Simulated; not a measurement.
Reactions of CH$_{5}$FOSSi (`OC(F)S[SiH3]`).

Program: an electronic-structure code. Geometries: PBE0-D4/def2-TZVP. ΔE: electronic, gas phase. CBS: MP2 limit from def2 TZ/QZ plus the TZ coupled-cluster correction, frozen cores. This one scheme is used for every species, atoms too. Open shells (•) are unrestricted, without spin–orbit coupling. Spin–orbit coupling would lower the free atoms: a little for C, F, O, S, Si. Each species was taken in one conformer, which may not be the lowest.

```json
{"reaction": "`OC(F)S[SiH3]` + `O[SiH2]F` → `OC(F)O[SiH2]F` + `[SiH3]S`", "HF/CBS(def2) (kcal/mol)": "-9.4", "CCSD(T)/CBS(def2) (kcal/mol)": "-2.7"}
{"reaction": "`OC(F)S[SiH3]` → `OC(S)[SiH2]F`", "HF/CBS(def2) (kcal/mol)": "-27.2", "CCSD(T)/CBS(def2) (kcal/mol)": "-27.6"}
{"reaction": "`OC(F)S[SiH3]` + H₂ → `FCS[SiH3]` + H₂O", "HF/CBS(def2) (kcal/mol)": "-17.8", "CCSD(T)/CBS(def2) (kcal/mol)": "-15.3"}
{"reaction": "`OC(F)S[SiH3]` + CH₄ → `CC(F)S[SiH3]` + H₂O", "HF/CBS(def2) (kcal/mol)": "0.1", "CCSD(T)/CBS(def2) (kcal/mol)": "-3.1"}
{"reaction": "`OC(F)S[SiH3]` + `CCO` → `CCOC(O)F` + `[SiH3]S`", "HF/CBS(def2) (kcal/mol)": "-10.9", "CCSD(T)/CBS(def2) (kcal/mol)": "-5.6"}
{"reaction": "`OC(F)S[SiH3]` → `O[SiH](F)CS`", "HF/CBS(def2) (kcal/mol)": "-77.8", "CCSD(T)/CBS(def2) (kcal/mol)": "-76.9"}
{"reaction": "`OC(F)S[SiH3]` + NH₃ → `NC(O)S[SiH3]` + H–F", "HF/CBS(def2) (kcal/mol)": "2.1", "CCSD(T)/CBS(def2) (kcal/mol)": "-2.0"}
{"reaction": "`OC(F)S[SiH3]` → C• + F• + 5 H• + O• + S• + Si•", "HF/CBS(def2) (kcal/mol)": "567.4", "CCSD(T)/CBS(def2) (kcal/mol)": "813.9"}
{"reaction": "`OC(F)S[SiH3]` + H₂S → `OC(S)S[SiH3]` + H–F", "HF/CBS(def2) (kcal/mol)": "6.8", "CCSD(T)/CBS(def2) (kcal/mol)": "-1.4"}
```

Largest T1 diagnostic: 0.012, for `OC(F)S[SiH3]`.

Wall times of runs on species here (2 to 13 atoms): PBE0-D4/def2-TZVP vibrational analysis (11 runs), 0.15 s to 2.7 min each on 2 to 4 threads; PBE0-D4/def2-TZVP relaxation (18 runs), 0.15 to 74 s each on 2 to 4 threads, plus one NVIDIA H100 GPU for one of the runs. They ran on various AMD EPYC, Arm Neoverse and Intel Xeon processors (where recorded). Some hosts and some GPUs were shared, and the program was a development build.
